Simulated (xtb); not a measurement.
A geometry relaxed with GFN2-xTB (xtb), charge 0, multiplicity 1:

```xyz
9

C      1.1061    -0.2521    -0.2024
C     -0.0610     0.6421     0.0626
O     -0.0240     1.8443     0.1319
C     -1.3894    -0.0915     0.2567
O     -1.5436    -1.2654     0.0764
H      1.2967    -0.8518     0.6870
H      0.8567    -0.9418    -1.0065
H      1.9900     0.3276    -0.4513
H     -2.2084     0.5795     0.5739
```

Q: Write the SMILES and the bond lengths and angles.

A: `CC(=O)C=O`
Bonds (Å): C1–C2 1.494, C1–H6 1.090, C1–H7 1.088, C1–H8 1.086, C2–O3 1.205, C2–C4 1.530, C4–O5 1.198, C4–H9 1.105. Angles (°): C2–C1–H6 108.7, C2–C1–H7 109.4, C2–C1–H8 110.9, H6–C1–H7 107.1, H6–C1–H8 109.8, H7–C1–H8 110.8, C1–C2–O3 125.7, C1–C2–C4 114.4, O3–C2–C4 119.9, C2–C4–O5 124.2, C2–C4–H9 112.9, O5–C4–H9 122.9.
